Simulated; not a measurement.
Reactions of C5H12O, SMILES `CCCOCC`.

Gas-phase electronic energies from the program, PBE0-D4/def2-TZVP geometries. CCSD(T)/CBS adds triple-zeta CCSD(T) − MP2 to the extrapolated MP2 energy (def2 sets, frozen cores). This one scheme is used for every species. One conformer a species, not always the lowest.

(1) Order these by ΔE at CCSD(T)/CBS, lowest first. (An estimate is asked.)
A. `CCCOCC` + H₂ → propane + ethanol
B. `CCCOCC` + orthosilicic acid → `CCO[Si](O)(O)O` + `CCOC`
C. `CCCOCC` + `N[SiH]1[SiH2]S1` → `C[Si@@H]1S[Si@@H]1N` + `CCCOC`
D. `CCCOCC` + `NCN` → `CCNCN` + `CCCO`
E. `CCCOCC` + `[NH2][AlH][SiH2]S` → `CS[SiH2][AlH][NH2]` + diethyl ether

Largest T1 diagnostic: 0.013, for `N[SiH]1[SiH2]S1`.

Answers

(1) A (-90.3 kJ/mol), C (-37.4 kJ/mol), D (-5.5 kJ/mol), E (+13.1 kJ/mol), B (+51.7 kJ/mol).

Wall-clock times of runs on species here: PBE0-D4/def2-TZVP vibrational analysis (12 runs), 0.15 s to 5.2 min each. They ran on 2 to 4 threads of various Arm Neoverse and Intel Xeon processors (where recorded). Some shared hosts; development build.
